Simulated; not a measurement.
Reactions of C₂H₇GaOSi, SMILES `[SiH3]OC=[CH][GaH2]`.

Calculated with an electronic-structure code (gas phase, PBE0-D4/def2-TZVP geometries, no zero-point term in ΔE). CCSD(T)/CBS is the MP2 limit (def2-TZVPP, def2-QZVPP) plus CCSD(T) − MP2 in def2-TZVPP, frozen cores. This one scheme is used for every species. Double bonds are as drawn, so ΔE can hold a change between cis and trans. For Br, Ga outer-core shells are correlated without core-valence functions, which leaves a few kJ/mol of doubt a bond. Scalar relativity is left out up to krypton. Each species was taken in one conformer, which may not be the lowest. Close contacts that the SMILES don't draw, and that count in the energies: H···Ga 2.02 Å in `[SiH3]O/C=[CH]\[GaH2]`.

```csv
reaction,CCSD/CBS(def2) (kJ/mol)
`[SiH3]O/C=[CH]\[GaH2]` + `[OH][Al]([SH])[CH2]F` → `[OH][Al]([GaH2])[CH2]F` + `[SiH3]O/C=C\S`,141
`[SiH3]O/C=[CH]\[GaH2]` → `C[C](=O)[GaH][SiH3]`,53
`[SiH3]O/C=[CH]\[GaH2]` + CH₄ → `C/C=[CH]\[GaH2]` + `O[SiH3]`,-15
`[SiH3]O/C=[CH]\[GaH2]` + HBr → `[SiH3]O/C=C\Br` + `[GaH3]`,76
`[SiH3]O/C=[CH]\[GaH2]` + H₂S → `[SiH3]O/C=C\S` + `[GaH3]`,59
`[SiH3]O/C=[CH]\[GaH2]` + H₂ → `C=[CH][GaH2]` + `O[SiH3]`,-76
`[SiH3]O/C=[CH]\[GaH2]` + `[SiH3]O[SiH2]S` → `[SiH3]O[SiH2][GaH2]` + `[SiH3]O/C=C\S`,118
`[SiH3]O/C=[CH]\[GaH2]` + `[SH][GaH2]` → `[GaH2][GaH2]` + `[SiH3]O/C=C\S`,120
`[SiH3]O/C=[CH]\[GaH2]` → `O/[C]([GaH2])=C/[SiH3]`,102
`[SiH3]O/C=[CH]\[GaH2]` → `C=[CH][Ga]([OH])[SiH3]`,-61
```

Question: Give the CCSD(T)/CBS values in the same order. (Best estimate.)

Answer: the program gave: 143, 52, -10, 79, 61, -67, 118, 124, 101, -60 kJ/mol.

Largest T1 diagnostic: 0.017, for `C[C](=O)[GaH][SiH3]`.

Wall-clock times of runs on species here (2 to 12 atoms): PBE0-D4/def2-TZVPP single point (20 runs), 0.05 to 6 s each; MP2/def2-QZVPP single point (15 runs), 4.3 to 44 s each; PBE0-D4/def2-TZVP relaxation (20 runs), 0.15 s to 2.1 min each; PBE0-D4/def2-TZVP vibrational analysis (18 runs), 0.15 s to 5 min each. They ran on 2 to 4 threads of various AMD EPYC, Arm Neoverse and Intel Xeon processors (where recorded). Some hosts were shared, and the program was a development build.
